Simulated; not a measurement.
Results of a calculation; reference values are marked as such.
Species: Te XXII. Configuration: [Ar] 3d10 4s2 4p1. Level of theory: non-relativistic Kohn-Sham, LDA (Slater exchange, Perdew-Wang correlation), spin-unpolarised, spherical densities, point nucleus; relativity is left out, which matters for an element this heavy (a radial shooting solver on a logarithmic mesh with Libxc functionals).

Normalised radial functions P(r) = r R(r), r in bohr:

```
   r/bohr * 2p, o 5s (the largest magnitude, 2.99, reaches the edge; | marks zero, & curves that meet)
 0.004074                             *o
  0.00463                             |&
 0.005305                             |&
 0.006029                             |&
 0.006853                             |*o
 0.007851                             | &
 0.008923                             | &
  0.01022                             | &
  0.01162                             | o*
  0.01321                             | o *
  0.01513                             | o  *
   0.0172                             | o   *
  0.01954                             | o    *
  0.02239                             | o      *
  0.02545                             |o        *
  0.02892                             |o          *
  0.03314                             |o             *
  0.03766                             o                *
  0.04315                            o|                  *
  0.04904                            o|                    *
  0.05574                           o |                       *
  0.06386                          o  |                        *
  0.07258                          o  |                          *
  0.08249                          o  |                          *
   0.0945                          o  |                          *
   0.1074                          o  |                        *
   0.1231                           o |                      *
   0.1399                             o                   *
    0.159                             |o               *
   0.1821                             |  o         *
    0.207                             |   o     *
   0.2352                             |    o *
   0.2695                             |   *o
   0.3063                             | *o
   0.3482                             |&
   0.3989                           o |*
   0.4533                        o    *
   0.5194                      o      *
   0.5903                      o      *
   0.6709                        o    *
   0.7686                            o*
   0.8736                             *  o
   0.9929                             *      o
    1.138                             *         o
    1.293                             *         o
    1.469                             *        o
    1.684                             *     o
    1.913                             *   o
    2.192                             * o
    2.491                             *o
    2.832                             &
    3.244                             &
    3.687                             &
```

2p: eigenvalue -4876.3 eV, 0 radial nodes, <r> = 0.107 bohr, 90 % of the charge inside 0.174 bohr. 5s (empty): eigenvalue -362.78 eV, 4 radial nodes at r = 0.0374, 0.143, 0.365, 0.794 bohr, <r> = 1.20 bohr, 90 % of the charge inside 1.67 bohr.

The calculation behind this took 0.08 s of wall time on one thread (processor not recorded).
